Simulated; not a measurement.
Ionisation ladder of erbium, from Er22+ to Er43+. Each ion is in the ground configuration listed by NIST, and IE = E(next ion) - E(this ion). Calculated with a radial shooting solver on a logarithmic mesh with Libxc functionals: non-relativistic Kohn-Sham, PBE, spin-polarised, spherical densities, point nucleus; open shells are filled with parallel spins first (spin-orbit coupling, left out, can overturn this in heavy ions); relativity is left out, which matters for an element this heavy.

| species | configuration | IE, Delta-SCF (eV) | -e(HOMO) (eV) | HOMO | IE, NIST (eV) | kind | error (eV) |
|---|---|---|---|---|---|---|---|
| Er22+ | [Kr] 4d10 | 776.33 | 755.56 | 4d | 770 | theory | +6.3 |
| Er23+ | [Kr] 4d9 | 818.19 | 797.17 | 4d down | 810 | theory | +8.2 |
| Er24+ | [Kr] 4d8 | 860.52 | 839.28 | 4d down | 853 | theory | +7.5 |
| Er25+ | [Kr] 4d7 | 903.28 | 881.84 | 4d down | 899 | theory | +4.3 |
| Er26+ | [Kr] 4d6 | 946.41 | 924.79 | 4d down | 943 | theory | +3.4 |
| Er27+ | [Kr] 4d5 | 1001.7 | 979.29 | 4d up | 989 | theory | +12.7 |
| Er28+ | [Kr] 4d4 | 1046.8 | 1024.2 | 4d up | 1046 | theory | +0.8 |
| Er29+ | [Kr] 4d3 | 1092.4 | 1069.5 | 4d up | 1092 | theory | +0.4 |
| Er30+ | [Kr] 4d2 | 1138.4 | 1115.3 | 4d up | 1142 | theory | -3.6 |
| Er31+ | [Kr] 4d1 | 1184.7 | 1161.5 | 4d up | 1188 | theory | -3.3 |
| Er32+ | [Kr] | 1361.1 | 1338.4 | 4p | 1370 | theory | -8.9 |
| Er33+ | [Ar] 3d10 4s2 4p5 | 1406.5 | 1383.9 | 4p down | 1416 | theory | -9.5 |
| Er34+ | [Ar] 3d10 4s2 4p4 | 1451.5 | 1429.1 | 4p down | 1468 | theory | -16.5 |
| Er35+ | [Ar] 3d10 4s2 4p3 | 1510.1 | 1486.6 | 4p up | 1516 | theory | -5.9 |
| Er36+ | [Ar] 3d10 4s2 4p2 | 1556.8 | 1533.5 | 4p up | 1625 | theory | -68.2 |
| Er37+ | [Ar] 3d10 4s2 4p1 | 1603.0 | 1580.0 | 4p up | 1678 | theory | -75.0 |
| Er38+ | [Ar] 3d10 4s2 | 1721.6 | 1698.9 | 4s | 1803 | theory | -81.4 |
| Er39+ | [Ar] 3d10 4s1 | 1772.9 | 1750.0 | 4s up | 1858.5 | semi-emp. | -85.6 |
| Er40+ | [Ar] 3d10 | 3172.5 | 3117.1 | 3d | 3157 | theory | +15.5 |
| Er41+ | [Ar] 3d9 | 3283.9 | 3228.0 | 3d down | 3265 | theory | +18.9 |
| Er42+ | [Ar] 3d8 | 3396.3 | 3340.0 | 3d down | 3381 | theory | +15.3 |
| Er43+ | [Ar] 3d7 | 3509.6 | 3452.9 | 3d down | 3505 | theory | +4.6 |

Reference values: NIST Atomic Spectra Database (exp. = measured, semi-emp. = semi-empirical, theory = theoretical value adopted there). The ionisation energy per charge of the ion left behind rises most, in proportion, at Er40+ ([Ar] 3d10), from 44.323 to 77.377 eV. Relativity is left out here, which matters for elements this heavy. Open shells are spherical and high-spin; term and fine-structure splittings are not resolved.

Timing: 23 timed runs behind this took 0.11 to 0.17 s of wall time each (median 0.16 s), on one thread (processor not recorded).
